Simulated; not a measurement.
Reactions of CH₆FNSSi, SMILES `CS[SiH](N)F`.

Isolated molecules relaxed with PBE0-D4/def2-TZVP; ΔE leaves out vibrations. CCSD(T)/CBS adds triple-zeta CCSD(T) − MP2 to the extrapolated MP2 energy (def2 sets, frozen cores). This one scheme is used for every species. DFT in def2-TZVPP. Triplets are unrestricted, without spin–orbit coupling. For Ge outer-core shells are correlated without core-valence functions, which leaves a few kJ/mol of doubt a bond. Scalar relativity is left out up to krypton. Each species was taken in one conformer, which may not be the lowest.

```
                                                                            reaction  CCSD(T)/CBS(def2) (kJ/mol)
`CS[SiH](N)F` + `[OH][Al]([OH])[O][SiH3]` → `C[O][Al]([OH])[O][SiH3]` + `N[SiH](F)S`                          49
                                  `CS[SiH](N)F` + `N=CO` → `N[SiH](F)/N=C/O` + CH₃SH                          -1
                                           `CS[SiH](N)F` + H₂O → `CS[SiH](O)F` + NH₃                         -40
                                    `CS[SiH](N)F` → `[CH2]` (triplet) + `N[SiH](F)S`                           ?
                                     `CS[SiH](N)F` + SiH₄ → `CS[SiH](F)[SiH3]` + NH₃                          76
                                                    `CS[SiH](N)F` → `N[Si]F` + CH₃SH                           ?
                                           `CS[SiH](N)F` + H₂S → `CS[SiH](F)S` + NH₃                           6
                  `CS[SiH](N)F` + `[OH][GeH2][SH]` → `C[O][GeH2][SH]` + `N[SiH](F)S`                          41
                                     `CS[SiH](N)F` + SiH₄ → `CS[SiH](N)[SiH3]` + H–F                           ?
                                      `CS[SiH](N)F` + CH₃NH₂ → `CN[SiH](N)F` + CH₃SH                          -8
```

Fill in the missing values. (An estimate is asked.)

Computed: `CS[SiH](N)F` → `[CH2]` (triplet) + `N[SiH](F)S`: +422.0 kJ/mol; `CS[SiH](N)F` → `N[Si]F` + CH₃SH: +201.8 kJ/mol; `CS[SiH](N)F` + SiH₄ → `CS[SiH](N)[SiH3]` + H–F: +155.2 kJ/mol.

Largest T1 diagnostic: 0.014, for `N=CO`.

Wall times of runs on species here (2 to 14 atoms): PBE0-D4/def2-TZVPP single point (22 runs), 0.15 to 8 s each on 2 to 4 threads, plus one NVIDIA H100 GPU for 2 of the runs; PBE0-D4/def2-TZVP vibrational analysis (15 runs), 0.8 s to 2.7 min each on 2 to 4 threads, plus one NVIDIA H100 GPU for one of the runs. They ran on various AMD EPYC, Arm Neoverse and Intel Xeon processors (where recorded). Some hosts and some GPUs were shared, and the program was a development build.
